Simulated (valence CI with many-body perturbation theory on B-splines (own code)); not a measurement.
# E1 line list for Th83+

Method: relativistic CI+MBPT: five valence electrons over a frozen Dirac-Fock core [He], a basis of 11 s, 11 p, 10 d, 8 f, 5 g, 2 h functions for each j, with the one-electron correlation potential Σ1 (screened to all orders), the two-electron term Σ2, the three-electron term Σ3, Breit, model QED; selected single and double excitations, second order for the rest, scaled by the run's own slope (own B-spline code, finite nucleus).

No measured spectrum was set against this ion. As an estimate, large intervals hold to a few tenths of a per cent, small ones and those within an open d or f shell to about a per cent. Among the levels kept, up to 7100 cm⁻¹ of a level comes from second order outside the variational space, and about a tenth of that is noise between levels of different J, which matters for small intervals.

Lines 51 to 100 of 600 in falling wavelength, among levels below 22264 eV, chosen from the strongest by gf and those to the six lowest levels. Wavelengths and rates use the calculated energies. Electric multipoles are in the length gauge, E1 and E2 with the static RPA response of the core. Weak lines are less certain than strong ones. Lines between different terms over intervals too small for the method are left out, as are lines whose strength nearly cancels. The highest levels of a list are the least certain.

Levels are named by their leading jj configuration (3d3/2^4 stands for four electrons in 3d with j = 3/2), which in mixed levels can hold well under half, so a name can repeat and another be missing. Letters in brackets count levels of one name in rising energy.

```tsv
λ vac (Å)	Upper	Lower	A (s⁻¹)	S (a.u.)
23.60	(2s 2p1/2^2 2p3/2^2) J=1/2	(2s^2 2p1/2 2p3/2^2) J=1/2	1.15e+11	1.49e-03
20.61	(2s 2p1/2^2 2p3/2^2) J=3/2	(2s^2 2p1/2 2p3/2^2) J=5/2	1.35e+11	2.34e-03
10.95	(2s 2p1/2 2p3/2^2 3d3/2) J=5/2 [e]	(2s 2p1/2 2p3/2^2 3p1/2) J=3/2 [d]	4.13e+12	1.61e-02
10.93	(2s^2 2p1/2 2p3/2 3d3/2) J=5/2 [b]	(2s^2 2p1/2 2p3/2 3p1/2) J=3/2 [b]	4.05e+12	1.57e-02
10.93	(2s 2p1/2 2p3/2^2 3d3/2) J=3/2 [e]	(2s 2p1/2 2p3/2^2 3p1/2) J=1/2 [c]	2.10e+12	5.39e-03
10.92	(2s 2p1/2 2p3/2^2 3d3/2) J=7/2 [b]	(2s 2p1/2 2p3/2^2 3p1/2) J=5/2 [b]	3.13e+12	1.61e-02
10.91	(2s 2p1/2 2p3/2^2 3d3/2) J=3/2 [e]	(2s 2p1/2 2p3/2^2 3p1/2) J=3/2 [d]	1.95e+12	4.99e-03
10.89	(2s 2p1/2 2p3/2^2 3d3/2) J=3/2 [f]	(2s 2p1/2 2p3/2^2 3p1/2) J=1/2 [c]	1.55e+12	3.94e-03
10.87	(2s^2 2p1/2 2p3/2 3d3/2) J=3/2 [b]	(2s^2 2p1/2 2p3/2 3p1/2) J=3/2 [b]	4.27e+12	1.08e-02
10.87	(2s 2p1/2 2p3/2^2 3d3/2) J=3/2 [f]	(2s 2p1/2 2p3/2^2 3p1/2) J=3/2 [d]	2.47e+12	6.24e-03
10.86	(2s 2p1/2 2p3/2^2 3d3/2) J=5/2 [b]	(2s 2p1/2 2p3/2^2 3p1/2) J=5/2 [b]	4.81e+12	1.83e-02
10.84	(2s^2 2p3/2^2 3d5/2) J=7/2	(2s 2p1/2 2p3/2^2 3s) J=5/2 [b]	1.18e+12	5.96e-03
10.79	(2s 2p1/2 2p3/2^2 3d3/2) J=3/2 [b]	(2s 2p1/2 2p3/2^2 3p1/2) J=5/2 [b]	6.09e+12	1.51e-02
10.79	(2s 2p1/2 2p3/2^2 3d3/2) J=1/2 [d]	(2s 2p1/2 2p3/2^2 3p1/2) J=1/2 [c]	3.42e+12	4.23e-03
10.75	(2s^2 2p1/2 2p3/2 3d3/2) J=1/2 [b]	(2s^2 2p1/2 2p3/2 3p1/2) J=3/2 [b]	5.19e+12	6.36e-03
10.73	(2s 2p1/2 2p3/2^2 3p3/2) J=5/2 [a]	(2s 2p1/2 2p3/2^2 3s) J=3/2 [a]	4.56e+12	1.67e-02
10.71	(2s 2p1/2 2p3/2^2 3p3/2) J=3/2 [a]	(2s 2p1/2 2p3/2^2 3s) J=5/2 [b]	3.60e+12	8.73e-03
10.67	(2s 2p1/2 2p3/2^2 3p3/2) J=7/2 [b]	(2s 2p1/2 2p3/2^2 3s) J=5/2 [b]	3.00e+12	1.44e-02
10.66	(2s 2p1/2 2p3/2^2 3p3/2) J=3/2 [e]	(2s 2p1/2 2p3/2^2 3s) J=1/2 [c]	4.24e+12	1.01e-02
10.65	(2s^2 2p1/2 2p3/2 3d3/2) J=5/2 [a]	(2s^2 2p1/2 2p3/2 3p1/2) J=5/2	1.51e+12	5.40e-03
10.64	(2s 2p1/2^2 2p3/2 3d3/2) J=5/2 [a]	(2s 2p1/2^2 2p3/2 3p1/2) J=3/2 [a]	3.37e+12	1.20e-02
10.64	(2s 2p1/2 2p3/2^2 3p3/2) J=1/2 [c]	(2s 2p1/2 2p3/2^2 3s) J=1/2 [c]	8.08e+12	9.61e-03
10.63	(2s 2p1/2^2 2p3/2 3d3/2) J=5/2 [a]	(2s 2p1/2^2 2p3/2 3p1/2) J=5/2	3.86e+12	1.37e-02
10.63	(2s 2p1/2 2p3/2^2 3p3/2) J=1/2 [a]	(2s 2p1/2 2p3/2^2 3s) J=3/2 [a]	1.00e+13	1.19e-02
10.61	(2s 2p1/2^2 2p3/2 3d3/2) J=3/2 [b]	(2s 2p1/2^2 2p3/2 3p1/2) J=3/2 [b]	3.11e+12	7.33e-03
10.60	(2s 2p1/2^2 2p3/2 3d3/2) J=3/2 [b]	(2s 2p1/2^2 2p3/2 3p1/2) J=1/2	3.98e+12	9.37e-03
10.59	(2s^2 2p3/2^2 3d3/2) J=7/2	(2s^2 2p3/2^2 3p1/2) J=5/2	7.28e+12	3.42e-02
10.58	(2s 2p1/2^2 2p3/2 3p3/2) J=3/2 [a]	(2s 2p1/2^2 2p3/2 3s) J=3/2 [a]	6.64e+12	1.55e-02
10.58	(2s 2p1/2^2 2p3/2 3d3/2) J=5/2 [b]	(2s 2p1/2^2 2p3/2 3p1/2) J=3/2 [b]	7.37e+12	2.59e-02
10.58	(2s^2 2p3/2^2 3d3/2) J=3/2 [a]	(2s^2 2p3/2^2 3p1/2) J=3/2	5.68e+12	1.33e-02
10.58	(2s 2p1/2 2p3/2^2 3d3/2) J=5/2 [a]	(2s 2p1/2 2p3/2^2 3p1/2) J=5/2 [a]	3.91e+12	1.37e-02
10.57	(2s^2 2p3/2^2 3d3/2) J=5/2	(2s^2 2p3/2^2 3p1/2) J=5/2	3.87e+12	1.36e-02
10.57	(2s 2p1/2 2p3/2^2 3p3/2) J=7/2 [c]	(2s 2p1/2 2p3/2^2 3s) J=5/2 [c]	1.02e+13	4.78e-02
10.57	(2s^2 2p1/2^2 3d3/2) J=3/2	(2s^2 2p1/2^2 3p1/2) J=1/2	7.32e+12	1.71e-02
10.57	(2s 2p1/2^2 2p3/2 3d3/2) J=3/2 [a]	(2s 2p1/2^2 2p3/2 3p1/2) J=3/2 [a]	5.87e+12	1.37e-02
10.57	(2s^2 2p3/2^2 3d3/2) J=5/2	(2s^2 2p3/2^2 3p1/2) J=3/2	3.40e+12	1.19e-02
10.57	(2s^2 2p1/2 2p3/2 3p3/2) J=3/2 [a]	(2s^2 2p1/2 2p3/2 3s) J=3/2 [b]	5.32e+12	1.24e-02
10.56	(2s 2p1/2 2p3/2^2 3p3/2) J=5/2 [c]	(2s 2p1/2 2p3/2^2 3s) J=3/2 [d]	7.70e+12	2.69e-02
10.56	(2s^2 2p3/2^2 3d3/2) J=3/2 [b]	(2s^2 2p3/2^2 3p1/2) J=1/2	7.14e+12	1.66e-02
10.56	(2s 2p1/2 2p3/2^2 3d3/2) J=5/2 [c]	(2s 2p1/2 2p3/2^2 3p1/2) J=5/2 [c]	1.34e+12	4.69e-03
10.55	(2s^2 2p3/2^2 3p3/2) J=5/2	(2s^2 2p3/2^2 3s) J=3/2	5.04e+12	1.75e-02
10.55	(2s^2 2p1/2 2p3/2 3d3/2) J=5/2 [a]	(2s^2 2p1/2 2p3/2 3p1/2) J=3/2 [a]	5.74e+12	2.00e-02
10.55	(2s^2 2p1/2 2p3/2 3d3/2) J=3/2 [a]	(2s^2 2p1/2 2p3/2 3p1/2) J=3/2 [a]	2.83e+12	6.55e-03
10.55	(2s 2p1/2 2p3/2^2 3d3/2) J=7/2 [c]	(2s 2p1/2 2p3/2^2 3p1/2) J=5/2 [c]	7.33e+12	3.39e-02
10.54	(2s^2 2p3/2^2 3p3/2) J=1/2	(2s^2 2p3/2^2 3s) J=3/2	1.07e+13	1.23e-02
10.54	(2s^2 2p3/2^2 3d5/2) J=9/2	(2s 2p1/2 2p3/2^2 3s) J=7/2	4.71e+12	2.72e-02
10.54	(2s 2p1/2^2 2p3/2 3d3/2) J=7/2	(2s 2p1/2^2 2p3/2 3p1/2) J=5/2	7.29e+12	3.37e-02
10.54	(2s 2p1/2 2p3/2^2 3d3/2) J=3/2 [c]	(2s 2p1/2 2p3/2^2 3p1/2) J=1/2 [a]	6.62e+12	1.53e-02
10.52	(2s 2p1/2 2p3/2^2 3p3/2) J=1/2 [b]	(2s 2p1/2 2p3/2^2 3s) J=3/2 [c]	4.64e+12	5.34e-03
10.52	(2s^2 2p3/2^2 3d3/2) J=1/2	(2s^2 2p3/2^2 3p1/2) J=3/2	7.36e+12	8.45e-03
```

The run behind this took 2.5 min of wall time on one thread of Arm Neoverse V2. The host was shared with other jobs.
